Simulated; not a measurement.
Results of a calculation; reference values are marked as such.
The mendelevium ion Md2+, 99 electrons, occupied as [Rn] 5f13.

Code: a radial shooting solver on a logarithmic mesh with Libxc functionals. Model: scalar-relativistic Kohn-Sham, PBEsol, spin-polarised, spherical densities, point nucleus; open shells are filled with parallel spins first (spin-orbit coupling, left out, can overturn this in heavy ions); hard spherical wall at 4 bohr.

Energy parts (eV):
total: -969949.84
kinetic: 1199396.69
electron-nucleus: -2509023.45
Hartree: 354728.39
exchange-correlation: -15051.47

Orbitals (lengths in bohr, moments of r in powers of bohr; <r^-3> diverges for s and p1/2; r(max) is where P^2 peaks; r(90%) holds 90 % of the orbital's charge):
| orbital | occ. | eigenvalue (eV) | r(max) | r(90%) | <r^-3> |
|---|---|---|---|---|---|
| 1s up | 1 | -146660.4 | 0.006743 | 0.0221 | - |
| 1s down | 1 | -146660.4 | 0.006743 | 0.0221 | - |
| 2s up | 1 | -28465.38 | 0.04144 | 0.0776 | - |
| 2s down | 1 | -28465.37 | 0.04144 | 0.0776 | - |
| 2p up | 3 | -22705.08 | 0.03660 | 0.0779 | 71550 |
| 2p down | 3 | -22705.08 | 0.03660 | 0.0779 | 71550 |
| 3s up | 1 | -7401.268 | 0.1182 | 0.188 | - |
| 3s down | 1 | -7401.123 | 0.1182 | 0.188 | - |
| 3p up | 3 | -5838.148 | 0.1237 | 0.202 | 18020 |
| 3p down | 3 | -5837.992 | 0.1237 | 0.202 | 18020 |
| 3d up | 5 | -4688.972 | 0.1016 | 0.190 | 1816 |
| 3d down | 5 | -4688.847 | 0.1016 | 0.190 | 1816 |
| 4s up | 1 | -1991.686 | 0.2622 | 0.392 | - |
| 4s down | 1 | -1991.588 | 0.2623 | 0.392 | - |
| 4p up | 3 | -1484.064 | 0.2855 | 0.433 | 4976 |
| 4p down | 3 | -1483.979 | 0.2855 | 0.433 | 4975 |
| 4d up | 5 | -1046.272 | 0.2880 | 0.457 | 465.3 |
| 4d down | 5 | -1046.177 | 0.2880 | 0.457 | 465.3 |
| 4f up | 7 | -606.2397 | 0.2457 | 0.459 | 107.6 |
| 4f down | 7 | -606.0962 | 0.2458 | 0.459 | 107.6 |
| 5s up | 1 | -469.2091 | 0.5323 | 0.782 | - |
| 5s down | 1 | -468.7817 | 0.5322 | 0.782 | - |
| 5p up | 3 | -306.0351 | 0.5982 | 0.898 | 1298 |
| 5p down | 3 | -305.5002 | 0.5981 | 0.897 | 1299 |
| 5d up | 5 | -155.4776 | 0.6663 | 1.06 | 102.0 |
| 5d down | 5 | -154.8723 | 0.6660 | 1.06 | 102.1 |
| 5f up | 7 | -19.5480 | 0.8052 | 1.72 | 12.32 |
| 5f down | 6 | -18.9809 | 0.8052 | 1.73 | 12.27 |
| 6s up | 1 | -76.4496 | 1.116 | 1.75 | - |
| 6s down | 1 | -75.9414 | 1.117 | 1.75 | - |
| 6p up | 3 | -39.5703 | 1.374 | 2.25 | 189.0 |
| 6p down | 3 | -39.2199 | 1.376 | 2.26 | 187.5 |
| 6d up | 0 | -9.8676 | 1.941 | 2.93 | 8.753 |
| 6d down | 0 | -9.6882 | 1.948 | 2.93 | 8.662 |
| 7s up | 0 | -9.3781 | 2.491 | 3.19 | - |
| 7s down | 0 | -9.2422 | 2.494 | 3.19 | - |
| 7p up | 0 | 4.6264 | 2.802 | 3.33 | 99.10 |
| 7p down | 0 | 4.7740 | 2.805 | 3.33 | 99.25 |

The highest occupied level is 5f down at -18.981 eV. The density falls to 0.001 e/bohr^3 at r = 3.33 bohr. The pressure on the wall is 18.3 GPa. Spin moment in Bohr magnetons: 1.

Cost: the run behind this took 0.49 s of wall time on one thread (processor not recorded).
